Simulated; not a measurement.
Program: an electronic-structure code. Geometries: PBE0-D4/def2-TZVP. ΔE: electronic, gas phase. CCSD(T)/CBS adds triple-zeta CCSD(T) − MP2 to the extrapolated MP2 energy (def2 sets, frozen cores). For Ge outer-core shells are correlated without core-valence functions, which leaves a few kJ/mol of doubt a bond. Scalar relativity is left out up to krypton. Each species was taken in one conformer, which may not be the lowest.

`C=C=C([SiH3])CCl` + `[OH][GeH2][F]` → `[OH][GeH]([F])[SiH3]` + `C=C=CCCl`  (formal exchange of groups at the Si–C bond)

`C=C=C([SiH3])CCl`:

```xyz
13

C    -0.118    0.994   -2.257
C    -0.016    0.541   -1.043
C     0.086    0.061    0.165
Si   -0.349   -1.739    0.460
C     0.553    0.930    1.293
Cl   -0.667    1.007    2.606
H    -1.049    1.418   -2.618
H     0.723    0.963   -2.941
H     0.680   -2.336    1.354
H    -0.354   -2.439   -0.847
H    -1.679   -1.878    1.104
H     0.736    1.952    0.967
H     1.454    0.527    1.754
```

`[OH][GeH2][F]`:

```xyz
6

O    -1.126   -0.790   -0.063
Ge    0.333    0.148    0.239
F     1.393   -0.077   -1.120
H    -1.650   -0.460   -0.797
H     0.051    1.656    0.281
H     0.999   -0.477    1.461
```

`[OH][GeH]([F])[SiH3]`:

Z-matrix (Å, degrees):
```
Ge
F 1 1.749
Si 1 2.381 2 108.2
O 1 1.770 2 106.7 3 114.7
H 1 1.543 2 103.8 3 -128.8
H 3 1.484 1 108.8 2 179.6
H 3 1.483 1 108.8 2 59.2
H 3 1.484 1 108.6 2 -61.1
H 4 0.960 1 113.4 2 67.5
```

`C=C=CCCl`:

Cartesian coordinates in Å:
```
C -0.560 -1.232 -1.636
C -0.534 -0.429 -0.616
C -0.500 0.372 0.410
C 0.746 0.655 1.173
Cl 1.198 2.389 1.056
H -0.401 -0.862 -2.644
H -0.744 -2.295 -1.512
H -1.410 0.866 0.739
H 0.619 0.456 2.236
H 1.587 0.080 0.792
```

```tsv
level	ΔE (eV)
HF/def2-TZVPP	-0.05
HF/def2-QZVPP	-0.04
```

(1) What does CCSD(T)/CBS give? (Estimate.)

Largest T1 diagnostic among the species: 0.013.

## Answers

(1) The program gave: -0.05 eV. The listed levels differ from it by 0.00, 0.01 eV.

The D4 term adds +0.07 eV with B3LYP and +0.04 eV with PBE0; it sums over pairs of atoms, weighted by their polarisabilities, and B3LYP, whose exchange is more repulsive, gets the larger term. From PBE to PBE0 (25 % exact exchange), in def2-TZVPP and without D4, ΔE moves by +0.04 eV.

B3LYP here is the variant with VWN-RPA as its local correlation; programs differ in this.

CCSD(T)/CBS has its own doubt, a few kJ/mol and more with outer-core shells, so smaller differences from it don't rank the levels.

Wall times of runs on species here (6 to 13 atoms): PBE0-D4/def2-TZVPP single point (4 runs), 1.5 to 2.7 s each on 2 to 4 threads, plus one NVIDIA H100 GPU for one of the runs; MP2/def2-QZVPP single point (3 runs), 3.9 to 18 s each on 2 to 4 threads, plus one NVIDIA H100 GPU for one of the runs; PBE0-D4/def2-TZVP relaxation (4 runs), 11 to 34 s each on 2 to 4 threads, plus one NVIDIA H100 GPU for one of the runs; PBE0-D4/def2-TZVP vibrational analysis (2 runs), 44 to 94 s each on 2 to 4 threads. They ran on AMD EPYC 7R13 or Arm Neoverse V1. The hosts and some GPUs were shared, so the times are rough. The program was a development build.
